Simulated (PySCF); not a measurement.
B2F3, SMILES F[B]B(F)F (connectivity only; charge and spin as stated), charge +1, multiplicity 1. Heavy atoms are numbered as in [F:1][B:2][B:3]([F:4])[F:5].

Geometry: PBE0-D3(BJ)/def2-SVP. The spin state was assumed, not searched. The isomer is the one that the SMILES or the coordinates give; other isomers of the formula were not compared. Other conformers were not sampled.

These are r2SCAN/def2-TZVPD (PySCF) values and carry that method's errors.

Mulliken values depend strongly on the basis, most of all with diffuse functions as here. ESP charges are fitted to the potential on shells at 1.4 to 2.0 van der Waals radii. Atomic charges (e), one atom of each kind:

```tsv
atom	meta-Löwdin	ESP fit	Mulliken	IAO
F1	-0.02	0.11	-0.03	-0.07
B2	0.73	0.52	0.77	0.78
B3	0.66	0.67	0.61	0.73
F4	-0.18	-0.15	-0.17	-0.22
```
